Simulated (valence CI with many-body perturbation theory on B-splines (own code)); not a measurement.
## Questions on Lv12+

Computed by configuration interaction combined with many-body perturbation theory (CI+MBPT): four valence electrons over a frozen Dirac-Fock core [Rn] 5f14, a basis of 9 s, 9 p, 10 d, 8 f, 5 g, 3 h, 1 i functions for each j, with the one-electron correlation potential Σ1, the two-electron term Σ2, the three-electron term Σ3, Breit, model QED; selected CI, second order for the rest, scaled by the run's own slope (own B-spline code, finite nucleus).

No measured levels were compared; by estimate terms of the open shell hold to 2 to 4 % of their energy, and close levels can change places. Core correlation moves these levels by up to 16000 cm⁻¹, and in measured spectra 5 to 20 % of such shifts remained as error; rates that hang on mixing are uncertain with them. The list stops below the first excitations out of the core. The start configuration was taken from a lighter ion of the sequence.

Levels are named by their leading jj configuration (3d3/2^4 stands for four electrons in 3d with j = 3/2), which in mixed levels can hold well under half, so a name can repeat and another be missing.

Rates and lifetimes use the calculated energies. Strong lines usually hold to 10 to 20 %, long lifetimes can be off by a factor of two.

**Question.** What is the ground level?

**Answer.** (6d3/2^4) J=0, composition 59 % 6d4 3P + 28 % 6d4 5D + 12 % 6d4 1S.

**Question.** What is the ionisation energy?

**Answer.** 205.79 eV.

**Question.** How well does LS coupling describe the low levels?

**Answer.** Among the lowest 20 levels the leading LS term, summed over configurations, holds 47 % on average. For single configurations the figures are 47 % in LS and 95 % in jj coupling. Terms mix most in the J = 4 level at 8.006 eV, where the leading one holds 29 %.

**Question.** Where does the other parity begin?

**Answer.** At (6d3/2^3 7p1/2) J=2, 45.123 eV.

**Question.** Among levels below 46.589 eV, which E1 lines absorb most strongly from the ground level?

**Answer.** to (6d3/2^3 7p1/2) J=1 at 26.69 nm, f = 0.728.

**Question.** Name the longest-lived excited levels whose lifetime is computed, and their main decay.

**Answer.** (6d3/2^3 6d5/2) J=3 at 8.606 eV lives 455 ms, mostly by M1 to (6d3/2^3 6d5/2) J=2; (6d3/2^2 6d5/2^2) J=6 at 15.512 eV lives 285 ms, mostly by E2 to (6d3/2^3 6d5/2) J=4; (6d3/2^3 6d5/2) J=2 at 8.063 eV lives 11.8 ms, mostly by M1 to (6d3/2^3 6d5/2) J=1. The lifetime of (6d3/2^3 6d5/2) J=4 is too uncertain to give, and may be longer.

Cost: the run behind this took 5.8 min of wall time on one thread of Intel Xeon at 2.3 GHz. The host was shared with other jobs, which can slow a run.
